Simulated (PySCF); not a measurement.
## The 37-electron isoelectronic series, non-relativistic

All values are computed (PySCF 2.14, energy differences of UHF-based or UKS calculations, no spin-orbit coupling). Each ion has its own even-tempered basis scaled to its charge (17s11p8d4f3g for the first); frozen: [Ar] 3d10. Ionisation energies in eV, correlation energies of the ion in mhartree.

```csv
ion,configuration,UHF,LDA,PBE,PBE0,r2SCAN,MP2 (outer shells),E_corr MP2,"NIST (with spin-orbit, Breit and QED)"
Fm⁶³⁺,[Kr] 4d1 (2D),4157.3,4161.2,4161.3,4160.8,4159.9,4156.5,-356.2,4245 ± 19 (t)
No⁶⁵⁺,[Kr] 4d1 (2D),4401.3,4405.3,4405.4,4404.9,4403.9,4400.4,-356.7,4500 ± 30 (t)
Rf⁶⁷⁺,[Kr] 4d1 (2D),4651.5,4655.6,4655.7,4655.1,4654.1,4650.5,-361.2,4760 ± 40 (t)
Sg⁶⁹⁺,[Kr] 4d1 (2D),4909.1,4913.2,4913.3,4912.7,4911.7,4908.0,-363.1,5030 ± 50 (t)
Hs⁷¹⁺,[Kr] 4d1 (2D),5173.3,5177.5,5177.6,5177.0,5176.0,5172.2,-367.9,5310 ± 60 (t)
Ds⁷³⁺,[Kr] 4d1 (2D),5444.2,5448.5,5448.6,5448.0,5447.0,5443.1,-370.4,5600 ± 90 (t)
```

Each ion has its own basis, which adds noise of up to about 0.1 % along the series.

NIST values marked (s) are semi-empirical, (t) theoretical. Open shells are high-spin determinants of the terms that Hund's rules give.

All relativistic terms are absent from the calculated values; where these lie close to NIST, scalar and spin-orbit shifts of opposite sign can cancel.
